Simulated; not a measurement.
Values are calculated unless marked as measured or tabulated.
All-electron atom: the sulfur ion S10+ in [He] 2s2 2p2. Level of theory: Dirac Kohn-Sham, PBEsol, spin-unpolarised, spherical densities, finite nucleus; open shells are shared between the two j in proportion to 2j + 1; Fermi nuclear charge, rms radius 3.2611 fm (a radial shooting solver on a logarithmic mesh with Libxc functionals).

Unscreened Slater integrals over Kohn-Sham orbitals (cm^-1). Large and small components are both included. Empty in this configuration: 3s1/2.

\begin{tabular}{lr}
integral & value \\ \hline
F0(2p3/2,2p3/2) & 526120 \\
F2(2p3/2,2p3/2) & 250090 \\
F0(2p3/2,2p1/2) & 527290 \\
G2(2p3/2,2p1/2) & 250000 \\
F0(2p3/2,2s1/2) & 486020 \\
G1(2p3/2,2s1/2) & 281070 \\
F0(2p3/2,1s1/2) & 718030 \\
G1(2p3/2,1s1/2) & 120680 \\
F0(2p3/2,3s1/2) & 241410 \\
G1(2p3/2,3s1/2) & 24916 \\
F0(2p1/2,2p1/2) & 528470 \\
F0(2p1/2,2s1/2) & 486890 \\
G1(2p1/2,2s1/2) & 280760 \\
F0(2p1/2,1s1/2) & 721850 \\
G1(2p1/2,1s1/2) & 121460 \\
F0(2p1/2,3s1/2) & 241570 \\
G1(2p1/2,3s1/2) & 24941 \\
F0(2s1/2,2s1/2) & 460110 \\
F0(2s1/2,1s1/2) & 645330 \\
G0(2s1/2,1s1/2) & 60426 \\
F0(2s1/2,3s1/2) & 236660 \\
G0(2s1/2,3s1/2) & 19717 \\
F0(1s1/2,1s1/2) & 2137800 \\
F0(1s1/2,3s1/2) & 275190 \\
G0(1s1/2,3s1/2) & 13195 \\
F0(3s1/2,3s1/2) & 184650 \\
\end{tabular}

The run behind this took 0.06 s of wall time on one thread of Arm Neoverse N1. The host was shared with other jobs.
